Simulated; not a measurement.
Molecular dynamics of SnS₂

Input file:

```yaml
accuracy: low
crystal:
  lattice:
    - [7.4, 0.0, 0.0]
    - [-3.7, 6.408588, 0.0]
    - [0.0, 0.0, 15.9]
  atoms:
    - { symbol: Sn, position: [0.0, 0.0, 0.15408807] }
    - { symbol: S, position: [0.33333333, 0.16666667, 0.24528302] }
    - { symbol: S, position: [0.16666667, 0.33333333, 0.06289312] }
    - { symbol: Sn, position: [0.0, 0.5, 0.15408807] }
    - { symbol: S, position: [0.33333333, 0.66666667, 0.24528302] }
    - { symbol: S, position: [0.16666667, 0.83333333, 0.06289312] }
    - { symbol: Sn, position: [0.5, 0.0, 0.15408807] }
    - { symbol: S, position: [0.83333333, 0.16666667, 0.24528302] }
    - { symbol: S, position: [0.66666667, 0.33333333, 0.06289312] }
    - { symbol: Sn, position: [0.5, 0.5, 0.15408807] }
    - { symbol: S, position: [0.83333333, 0.66666667, 0.24528302] }
    - { symbol: S, position: [0.66666667, 0.83333333, 0.06289312] }
basis:
  ecutwfc: 420.0
kpoints:
  mp_grid: { grid: [2, 2, 1] }
hamiltonian:
  xc: pbesol
scf:
  occupations: { method: fermi_dirac, width: 0.02 }
  lower_state_search: "off"
md:
  timestep: 2
  n_steps: 130
  ensemble: nvt_langevin
  temperature: 900.0
  initial_velocities: maxwell_boltzmann
  seed: 846959
  friction: 0.005
```

Launched with:

```bash
$ dft run input.yaml --threads 1 --pin off --max-ram 3072MiB --backend cpu --events-out ev --progress --plain --runs-dir out
```

It starts from a relaxed structure.

Output, in part (step lines):

```
md step     0: t =     0.00 fs  T =   825.0 K  F+E_penalty+E_count = -30882.87328256 eV  E_kin = 1.279674 eV  (9 SCF iters)
md step     1: t =     2.00 fs  T =   804.3 K  F+E_penalty+E_count = -30882.86634252 eV  E_kin = 1.247568 eV  (8 SCF iters)
md step     2: t =     4.00 fs  T =   770.3 K  F+E_penalty+E_count = -30882.84606572 eV  E_kin = 1.194883 eV  (8 SCF iters)
md step     3: t =     6.00 fs  T =   745.0 K  F+E_penalty+E_count = -30882.81344483 eV  E_kin = 1.155629 eV  (8 SCF iters)
md step     4: t =     8.00 fs  T =   716.5 K  F+E_penalty+E_count = -30882.77014898 eV  E_kin = 1.111401 eV  (8 SCF iters)
md step     5: t =    10.00 fs  T =   730.4 K  F+E_penalty+E_count = -30882.71747132 eV  E_kin = 1.132942 eV  (5 SCF iters)
md step     6: t =    12.00 fs  T =   749.9 K  F+E_penalty+E_count = -30882.65519074 eV  E_kin = 1.163132 eV  (6 SCF iters)
md step     7: t =    14.00 fs  T =   675.8 K  F+E_penalty+E_count = -30882.58604794 eV  E_kin = 1.048173 eV  (6 SCF iters)
[... lines left out ...]
md step   129: t =   258.00 fs  T =   476.3 K  F+E_penalty+E_count = -30881.90279842 eV  E_kin = 0.738815 eV  (6 SCF iters)
md step   130: t =   260.00 fs  T =   514.5 K  F+E_penalty+E_count = -30881.89710148 eV  E_kin = 0.798096 eV  (9 SCF iters)
```

The steps, from the saved trajectory:

```json
{"time (fs)": "0.0", "T (K)": "825", "potential energy less start (eV)": "0.000"}
{"time (fs)": "8.0", "T (K)": "717", "potential energy less start (eV)": "0.103"}
{"time (fs)": "16.0", "T (K)": "605", "potential energy less start (eV)": "0.362"}
{"time (fs)": "24.0", "T (K)": "366", "potential energy less start (eV)": "0.621"}
{"time (fs)": "32.0", "T (K)": "277", "potential energy less start (eV)": "0.768"}
{"time (fs)": "40.0", "T (K)": "350", "potential energy less start (eV)": "0.789"}
{"time (fs)": "48.0", "T (K)": "405", "potential energy less start (eV)": "0.761"}
{"time (fs)": "56.0", "T (K)": "608", "potential energy less start (eV)": "0.678"}
{"time (fs)": "64.0", "T (K)": "606", "potential energy less start (eV)": "0.680"}
{"time (fs)": "72.0", "T (K)": "488", "potential energy less start (eV)": "0.773"}
{"time (fs)": "80.0", "T (K)": "461", "potential energy less start (eV)": "0.851"}
{"time (fs)": "88.0", "T (K)": "387", "potential energy less start (eV)": "0.860"}
{"time (fs)": "96.0", "T (K)": "482", "potential energy less start (eV)": "0.809"}
{"time (fs)": "104.0", "T (K)": "558", "potential energy less start (eV)": "0.704"}
{"time (fs)": "112.0", "T (K)": "597", "potential energy less start (eV)": "0.656"}
{"time (fs)": "120.0", "T (K)": "593", "potential energy less start (eV)": "0.709"}
{"time (fs)": "128.0", "T (K)": "571", "potential energy less start (eV)": "0.816"}
{"time (fs)": "136.0", "T (K)": "496", "potential energy less start (eV)": "0.937"}
{"time (fs)": "144.0", "T (K)": "389", "potential energy less start (eV)": "1.021"}
{"time (fs)": "152.0", "T (K)": "385", "potential energy less start (eV)": "0.996"}
{"time (fs)": "160.0", "T (K)": "453", "potential energy less start (eV)": "0.891"}
{"time (fs)": "168.0", "T (K)": "519", "potential energy less start (eV)": "0.748"}
{"time (fs)": "176.0", "T (K)": "689", "potential energy less start (eV)": "0.638"}
{"time (fs)": "184.0", "T (K)": "777", "potential energy less start (eV)": "0.609"}
{"time (fs)": "192.0", "T (K)": "659", "potential energy less start (eV)": "0.661"}
{"time (fs)": "200.0", "T (K)": "519", "potential energy less start (eV)": "0.740"}
{"time (fs)": "208.0", "T (K)": "535", "potential energy less start (eV)": "0.741"}
{"time (fs)": "216.0", "T (K)": "686", "potential energy less start (eV)": "0.664"}
{"time (fs)": "224.0", "T (K)": "685", "potential energy less start (eV)": "0.593"}
{"time (fs)": "232.0", "T (K)": "724", "potential energy less start (eV)": "0.576"}
{"time (fs)": "240.0", "T (K)": "665", "potential energy less start (eV)": "0.670"}
{"time (fs)": "248.0", "T (K)": "499", "potential energy less start (eV)": "0.819"}
{"time (fs)": "256.0", "T (K)": "489", "potential energy less start (eV)": "0.950"}
```

The run went to its last step. The mean temperature of the second half is 36 % below the set value. A run of 0.26 ps of so small a system gives no equilibrium averages. Limits of this set-up: slab without dipole correction, low accuracy level.

Mean squared displacements from the first frame to the last, about the centre of mass: Sn 0.04 Å², S 0.03 Å².

Last frame:

```xyz
12
Lattice="7.4000 0.0000 0.0000 -3.7000 6.4086 0.0000 0.0000 0.0000 15.9000" Properties=species:S:1:pos:R:3
Sn 0.068 -0.333 2.324
S 1.966 0.846 3.863
S 0.173 1.986 1.034
Sn -1.713 3.084 2.587
S 0.292 3.978 3.897
S -1.622 4.958 0.964
Sn 3.715 0.000 2.389
S 5.689 0.887 3.856
S 3.909 1.967 0.926
Sn 2.057 3.108 2.221
S 3.831 3.984 3.914
S 2.003 5.296 0.626
```

Time of the run: 19 min on 1 thread of Arm Neoverse V1, with other jobs on the host, peak memory 0.88 GiB.
